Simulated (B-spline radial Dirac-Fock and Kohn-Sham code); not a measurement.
Mt⁷³⁺: scattering cross sections and density moments

System: Mt⁷³⁺ in the configuration 1s2 2s2 2p6 3s2 3p6 3d10 4s2 4p6 (predicted ground configuration).

The computed values come from a B-spline atomic structure program: Dirac-Fock densities.

- Sum of ⟨r⟩: 4.237 bohr
- Sum of ⟨r²⟩: 0.7789 bohr²
- Sum of ⟨1/r⟩: 919.62 per bohr
- Langevin diamagnetic susceptibility: -0.617 × 10⁻⁶ cm³/mol
- Lamb shielding (α²/3)Σ⟨1/r⟩: 16320 ppm

Coherent scattering is the Thomson cross section weighted by f₀², without anomalous dispersion; incoherent scattering is Klein-Nishina weighted by S. The Lamb formula is the non-relativistic shielding expression. Electron correlation is left out. A dash stands where the photon energy is too low for the impulse approximation behind that column.

| hν (keV) | coherent (b) | incoherent (b) | incoherent per electron (b) |
| --- | --- | --- | --- |
| 1 | 861.3 | – | – |
| 10 | 781.1 | – | – |
| 17.4793 | 655.4 | – | – |
| 20 | 611.0 | – | – |
| 100 | 103.8 | 10.39 | 0.289 |
| 200 | 35.19 | 11.24 | 0.312 |
| 500 | 7.197 | 9.456 | 0.263 |
| 1000 | 2.010 | 7.289 | 0.202 |

Incoherent scattering overtakes coherent scattering between 200 and 500 keV.
